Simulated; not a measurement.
Isomers of C₂H₇AsSi, relaxed with PBE0-D4/def2-TZVP; electronic energies, one conformer each and not always the lowest. Functionals use def2-TZVPP; CBS adds triple-zeta CCSD(T) − MP2 to the MP2 limit of def2-TZVPP and def2-QZVPP.

Outer-core shells of As are correlated without core-valence functions. Scalar relativity is left out up to krypton. Spin–orbit coupling is left out.

(1) Order them by energy at frozen-core CCSD(T)/CBS, lowest first. (An estimate is asked.)
A. `C=C[SiH2][AsH2]`
B. `C1[SiH2]C[AsH]1`
C. `[SiH3]C1C[AsH]1`
D. `C[As]1C[SiH2]1`

(2) How do MP2/CBS(def2), B3LYP-D4, B2PLYP, r2SCAN-D4 place them (kJ/mol, against `C1[SiH2]C[AsH]1`)? (Estimate.)

## Answers

(1) B (0.0 kJ/mol), D (25.8 kJ/mol), A (38.9 kJ/mol), C (58.4 kJ/mol).

(2) The calculation gave: 
```
           isomer  MP2/CBS(def2)  B3LYP-D4  B2PLYP  r2SCAN-D4
 `C[As]1C[SiH2]1`           24.5      23.1    23.6       20.0
`C=C[SiH2][AsH2]`           54.2      24.7    31.6       39.1
`[SiH3]C1C[AsH]1`           55.1      57.9    56.9       61.0
```

B3LYP here is the variant with VWN-RPA as its local correlation; programs differ in this.

Wall times of runs on species here (11 atoms): PBE0-D4/def2-TZVPP single point (4 runs), 3.4 to 4.3 s each; CCSD(T)/def2-TZVPP single point (4 runs), 1.8 to 3.6 min each. They ran on 4 threads of Arm Neoverse V1 or Intel Xeon Platinum 8375C. The hosts were shared, and the program was a development build.
